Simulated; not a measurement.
Reaction (substitution at a C–C bond): `CC(Cl)CF` + `OC(F)(F)F` → `FCOC(F)(F)F` + `CCCl`

Computed with an electronic-structure code on PBE0-D4/def2-TZVP structures; ΔE is electronic, products minus reactants. CCSD(T)/CBS adds triple-zeta CCSD(T) − MP2 to the extrapolated MP2 energy (def2 sets, frozen cores). DFT in def2-TZVPP. Each species was taken in one conformer, which may not be the lowest.

**Question.** Is it downhill or uphill in electronic energy at CCSD(T)/CBS, and by how much? (Best estimate.)

**Answer.** Computed: Uphill: ΔE = +9.1 kcal/mol.

**Question.** What do these levels give: r2SCANh-D4, BLYP, r2SCAN, CAM-B3LYP, RPA@PBE/def2-TZVPP, MP2/def2-SVP? (Estimate.)

**Answer.** Computed: r2SCANh-D4 7.7, BLYP 6.0, r2SCAN 7.5, CAM-B3LYP 6.8, RPA@PBE/def2-TZVPP 7.5, MP2/def2-SVP 9.5 kcal/mol.

Largest T1 diagnostic among the species: 0.012.

In def2-TZVPP, CCSD(T) changes the Hartree–Fock value by +2.7 kcal/mol (the triples alone add +0.2 kcal/mol) and MP2 changes it by +4.0 kcal/mol. Leaving LDA and LC-ωPBE aside and taking each functional with its dispersion term where it has one, the values, not all of them listed here, spread over 1.7 kcal/mol, from BLYP-D4 to PBE-QIDH. LDA lies +0.9 kcal/mol from PBE without D4.

Wall times of runs on species here (6 to 11 atoms): LC-wPBE/def2-TZVPP single point (3 runs), 1.9 to 4.1 s each; CCSD(T)/def2-TZVPP single point (4 runs), 26 s to 5 min each. They ran on 2 to 4 threads of Arm Neoverse N1 or Arm Neoverse V1 (where recorded). Some hosts were shared, and the program was a development build.
